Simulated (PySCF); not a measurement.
Molecule: Phosphorus tribromide (SMILES BrP(Br)Br).

Atoms are numbered as in `[Br:1][P:2]([Br:3])[Br:4]`.

Geometry PBE0-D3(BJ)/def2-SVP throughout; GIAO in PySCF 2.14, gas phase, one conformer, non-relativistic; equivalent atoms averaged; basis pcSseg-2.

Q: How do the absolute shieldings σ depend on the functional? (ppm; last column core-seconds on 1 thread of an Arm Neoverse V2, shared host)

A: 
```csv
functional,kind,Br1/Br3/Br4,P2,core-s
WP04,global hybrid,1635.0,-95.3,29
B97-2,global hybrid,1734.1,-7.5,28
BHandHLYP,global hybrid,1821.6,-1.6,29
CAM-B3LYP,range-separated hybrid,1728.4,-35.1,42
wB97X-D,range-separated hybrid,1774.0,-0.2,42
LC-wPBE,range-separated hybrid,1854.8,28.3,43
```

Q: Which nucleus moves most, in ppm?

A: Br1/Br3/Br4 (bromine bonded to P): from 1635.0 ppm with WP04 to 1854.8 ppm with LC-wPBE. The smallest spread is 123.5 ppm, at P2.

Relativistic effects, spin–orbit coupling among them, are left out; they matter for Br and for the light atoms bonded to it.
